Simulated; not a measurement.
A set of 12 reactions (isomerisation), with CCSD(T)/CBS values in kJ/mol:

```
                                                reaction      ΔE
                      `FCC1(F)CC1` → `F[C@@H]1CC[C@H]1F`   -36.9
                                 `C#CCOCF` → `C#COC(C)F`    17.1
                                `C=CC(C)=O` → `C1=COCC1`    28.5
                                   `BCC(C)N` → `CNB(C)C`  -219.3
              `CB1[CH2][GeH2][NH]1` → `B[CH]([GeH3])C=N`   261.2
                `C[S][AlH][CH2]F` → `C[S][Al]([CH3])[F]`  -312.4
`[NH2][AlH][SiH2][SiH2]Cl` → `[NH2][AlH][SiH]([SiH3])Cl`    12.0
            `[CH3][GeH]([NH2])[OH]` → `N[CH2][GeH2][OH]`   116.8
                                  `O=C=NBF` → `N=C1OB1F`   162.8
                            `CC1(C=O)CO1` → `C=CC(=O)OC`   -95.3
                                    `BC(=C)C` → `BC1CC1`    23.1
                                 `CC(F)OCO` → `CCOC(O)F`    -3.5
```

Program: an electronic-structure code. Geometries: PBE0-D4/def2-TZVP. ΔE: electronic, gas phase. CCSD(T)/CBS adds triple-zeta CCSD(T) − MP2 to the extrapolated MP2 energy (def2 sets, frozen cores). This one scheme is used for every species. DFT in def2-TZVPP. B3LYP here is the variant with VWN-RPA as its local correlation; programs differ in this. For Ge outer-core shells are correlated without core-valence functions, which leaves a few kJ/mol of doubt a bond. Scalar relativity is left out up to krypton. Each species was taken in one conformer, which may not be the lowest.

(1) Give the mean, mean absolute and largest difference (level minus CCSD(T)/CBS, kJ/mol) for: r2SCAN-D4, ωB97X-V, B2PLYP, r2SCAN, PBE0, B3LYP, HF/def2-TZVPP, SCS-MP2/def2-TZVPP, CCSD/def2-TZVPP, HF/def2-QZVPP, MP2/def2-QZVPP, SCS-MP2/def2-QZVPP, MP2/CBS(def2), CCSD/CBS(def2). (Best estimate.)

The largest T1 diagnostic in the set is 0.016, for `O=C=NBF` (customary mark 0.02).

CCSD(T)/CBS is a level of theory with its own doubt, and the functionals carry their triple-zeta basis error, so these figures describe this set and don't rank the functionals.

Answers

(1) The calculation gave: 
| level | mean | mean absolute | largest |
| --- | --- | --- | --- |
| r2SCAN-D4 | -0.9 | 4.7 | -10.3 |
| ωB97X-V | 0.1 | 6.0 | 14.8 |
| B2PLYP | 1.0 | 5.1 | 16.4 |
| r2SCAN | -0.9 | 4.7 | -10.5 |
| PBE0 | -1.7 | 7.6 | -16.4 |
| B3LYP | 0.7 | 8.9 | 17.5 |
| HF/def2-TZVPP | 5.2 | 12.8 | 54.3 |
| SCS-MP2/def2-TZVPP | 1.8 | 3.1 | 13.0 |
| CCSD/def2-TZVPP | 0.8 | 1.5 | 7.1 |
| HF/def2-QZVPP | 4.9 | 12.6 | 53.2 |
| MP2/def2-QZVPP | 0.3 | 5.7 | -13.6 |
| SCS-MP2/def2-QZVPP | 1.5 | 3.0 | 10.6 |
| MP2/CBS(def2) | 0.2 | 5.7 | -14.5 |
| CCSD/CBS(def2) | 0.4 | 1.0 | 3.4 |

Wall times of runs on species here (6 to 15 atoms): PBE0-D4/def2-TZVPP single point (24 runs), 1.1 to 7.5 s each on 2 to 4 threads, plus one NVIDIA H100 GPU for 4 of the runs; r2SCAN-D4/def2-TZVPP single point (24 runs), 1.6 to 8 s each on 2 to 4 threads, plus one NVIDIA H100 GPU for 4 of the runs; CCSD(T)/def2-QZVPP single point, 9 s on one NVIDIA H100 GPU, with 2 threads; MP2/def2-QZVPP single point (23 runs), 2.7 to 43 s each on 2 to 4 threads, plus one NVIDIA H100 GPU for 4 of the runs; PBE0-D4/def2-TZVP vibrational analysis (12 runs), 63 s to 3.6 min each on 2 to 4 threads; CCSD(T)/def2-TZVPP single point (24 runs), 3.5 s to 17 min each on 2 to 4 threads, plus one NVIDIA H100 GPU for 5 of the runs. They ran on various AMD EPYC, Arm Neoverse and Intel Xeon processors. The hosts and some GPUs were shared with other jobs. The program was a development build.
